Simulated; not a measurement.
`CC[N](C)[AlH2]` + `F/C=C\S` → `F/C=C/[S][AlH2]` + ethylmethylamine  (ligand exchange at the Al–N bond)

Computed with an electronic-structure code on PBE0-D4/def2-TZVP structures; ΔE is electronic, products minus reactants. CCSD(T)/CBS adds triple-zeta CCSD(T) − MP2 to the extrapolated MP2 energy (def2 sets, frozen cores). Double bonds are as drawn, so ΔE can hold a change between cis and trans. Functionals use def2-TZVPP. One conformer a species, not always the lowest.

`CC[N](C)[AlH2]`:

Cartesian coordinates in Å:
```
C -1.572 -0.505 1.031
C -0.653 -0.774 -0.139
N 0.440 0.164 -0.266
C 1.271 -0.157 -1.407
Al 0.843 1.565 0.753
H -2.368 -1.252 1.059
H -2.038 0.481 0.958
H -1.035 -0.550 1.982
H -1.243 -0.771 -1.069
H -0.247 -1.794 -0.052
H 2.095 0.554 -1.499
H 1.703 -1.164 -1.319
H 0.696 -0.130 -2.343
H 2.132 2.367 0.298
H -0.026 1.966 2.013
```

`F/C=C\S`:

```xyz
7

F    -0.592   -0.545    1.464
C    -0.254    0.509    0.710
C     0.217    0.369   -0.518
S     0.490   -1.116   -1.385
H    -0.407    1.456    1.209
H     0.470    1.265   -1.071
H     0.075   -1.939   -0.409
```

`F/C=C/[S][AlH2]`:

Z-matrix (Å, degrees):
```
C
C 1 1.343
Al 1 2.307 2 89.0
S 1 1.769 2 122.3 3 58.7
H 1 1.087 2 118.2 3 -118.7
F 2 1.328 1 121.2 3 118.9
H 2 1.085 1 125.1 3 -64.8
H 3 1.579 1 102.7 2 -115.5
H 3 1.580 1 118.9 2 25.9
```

`CCNC`:

Cartesian coordinates in Å:
```
C 1.441 -0.791 -0.873
C 0.032 -0.342 -0.553
N -0.039 0.267 0.757
C -1.355 0.766 1.081
H 1.802 -1.491 -0.118
H 1.485 -1.278 -1.850
H 2.128 0.061 -0.899
H -0.641 -1.208 -0.555
H -0.335 0.332 -1.350
H 0.638 1.018 0.815
H -1.336 1.265 2.052
H -1.764 1.473 0.338
H -2.056 -0.071 1.155
```

```
             level  ΔE (kcal/mol)
           ωB97X-V           -3.4
           ωB97M-V           -3.8
            r2SCAN           -4.3
     HF/def2-TZVPP           -3.1
    MP2/def2-TZVPP           -3.5
SCS-MP2/def2-TZVPP           -2.4
CCSD(T)/def2-TZVPP           -2.5
     MP2/CBS(def2)           -4.1
```

Problem. What does CCSD(T)/CBS give? (An estimate is asked.)

Solution. Computed: -3.0 kcal/mol. The listed levels differ from it by -0.4, -0.8, -1.3, -0.1, -0.5, 0.6, 0.5, -1.1 kcal/mol.

Largest T1 diagnostic among the species: 0.013.

The D4 term adds +0.8 kcal/mol with B3LYP and +0.4 kcal/mol with PBE0; it sums over pairs of atoms, weighted by their polarisabilities, and B3LYP, whose exchange is more repulsive, gets the larger term. From PBE to PBE0 (25 % exact exchange), in def2-TZVPP and without D4, ΔE moves by −1.1 kcal/mol.

B3LYP here is the variant with VWN-RPA as its local correlation; programs differ in this.

CCSD(T)/CBS has its own doubt, a few kJ/mol and more with outer-core shells, so smaller differences from it don't rank the levels.

Wall-clock times of runs on species here (7 to 15 atoms): PBE0-D4/def2-TZVPP single point (4 runs), 1.9 to 2.8 s each; wB97X-V/def2-TZVPP single point (4 runs), 5.5 to 7 s each; B97M-V/def2-TZVPP single point (3 runs), 6.5 to 8 s each; PBE0-D4/def2-TZVP relaxation (4 runs), 15 to 31 s each; CCSD(T)/def2-TZVPP single point (4 runs), 35 s to 8.3 min each; PBE0-D4/def2-TZVP vibrational analysis (3 runs), 62 s to 3 min each. They ran on 2 to 4 threads of Arm Neoverse V1 or Arm Neoverse V2 (where recorded). Some hosts were shared, so the times are rough. The program was a development build.
